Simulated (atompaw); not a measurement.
arsenic: variants of one PAW (atompaw) potential

Base potential:

As (Z = 33), PAW, made with atompaw 4.2.0.5 (PBE, scalar-relativistic). Core [Ar] 3d10, reference 4s1 4p4. Waves: 4s (bound): rc 2.20 bohr; 4s channel at 2 Ry: rc 1.15 bohr; 4p (bound): rc 2.20 bohr; 4p channel at -0.05 Ry: rc 2.20 bohr; 4d channel at 0.35 Ry: rc 2.20 bohr. Local part: bessel scheme, radius 1.55 bohr. Core correction: smooth core density matched at 1.75 bohr. Augmentation charge: sinc compensation charge, radius 2.00 bohr; PAW radius 2.20 bohr; waves and projectors: custom polynom vanderbiltortho.

All-electron outer shells of the reference configuration (PBE, scalar-relativistic, ld1.x):

```
shell  level (eV)  outermost node (bohr)  outermost maximum (bohr)
   3p     -135.37                   0.22                      0.52
   3d      -42.30                      –                      0.47
   4s      -15.37                   0.73                      1.61
   4p       -5.84                   0.78                      1.95
```

Cutoffs, loose and tight: the cutoffs (Ry, on a coarse ladder) from which the occupation-weighted sum of valence levels, in a spherical-Bessel basis at the reference potential, stays within 10 and 1 mRy of its value at 400 Ry. They see the waves, projectors and local potential, not the compensation charge or the core. A dash means not determined.

A true bound ghost makes a file unfit for plane-wave use even where its test errors are small: the radial tests pick states by their node count and pass the ghost by.

```tsv
change	outcome	cutoff, loose	cutoff, tight	bound ghosts
base	generated	8 Ry	10 Ry	s
augmentation sinc compensation charge, radius 2.00 bohr; PAW radius 2.20 bohr; waves and projectors: modrrkj vanderbiltortho	failed: atompaw: The overlap operator has at least one negative eigenvalue!	–	–	–
functional LDA (PW92)	generated	8 Ry	12 Ry	s
core [Ar], valence charge 15; reference 3d10 4s2 4p3; waves now 4s (bound): rc 1.65 bohr; 4s channel at -0.45 Ry: rc 2.25 bohr; 4p (bound): rc 2.25 bohr; 4p channel at 4.8 Ry: rc 2.25 bohr; 3d (bound): rc 1.45 bohr; 3d channel at -2.6 Ry: rc 1.45 bohr; 4f channel at 0.3 Ry: rc 2.00 bohr; 4f channel at 2.75 Ry: rc 2.25 bohr; local potential bessel scheme, radius 1.90 bohr; core correction smooth core density matched at 1.60 bohr; augmentation sinc compensation charge, radius 2.15 bohr; PAW radius 2.25 bohr; waves and projectors: custom polynom vanderbiltortho	failed: atompaw: The overlap operator has at least one negative eigenvalue!	–	–	–
all radii scaled by about 0.76 (s 1.68, p 1.68, d 1.68 bohr); local potential bessel scheme, radius 1.18 bohr; augmentation sinc compensation charge, radius 1.52 bohr; PAW radius 1.68 bohr; waves and projectors: custom polynom vanderbiltortho; core correction smooth core density matched at 1.34 bohr	failed: atompaw: The overlap operator has at least one negative eigenvalue!	–	–	–
```

Problem. What comes out with this change to the base: wave 4p (bound): rc 2.20 bohr becomes 4p (bound): rc 2.00 bohr?

Solution. outcome: generated; cutoff, loose: 8 Ry; cutoff, tight: 15 Ry; bound ghosts: s.

Problem. What comes out with this change to the base: wave 4s channel at 2 Ry: rc 1.15 bohr becomes 4s channel at 2 Ry: rc 2.16 bohr?

Solution. outcome: generated; cutoff, loose: 8 Ry; cutoff, tight: 12 Ry; bound ghosts: none.

Problem. What comes out with this change to the base: augmentation sinc compensation charge, radius 2.00 bohr; PAW radius 2.20 bohr; waves and projectors: custom polynom2 7 10 vanderbiltortho?

Solution. outcome: generated; cutoff, loose: 8 Ry; cutoff, tight: 15 Ry; bound ghosts: none.

Timing: 8 timed runs behind this (3 unconverged or failed) lasted 13 to 14 s of wall time each (median 13 s), on one thread (processor not recorded).
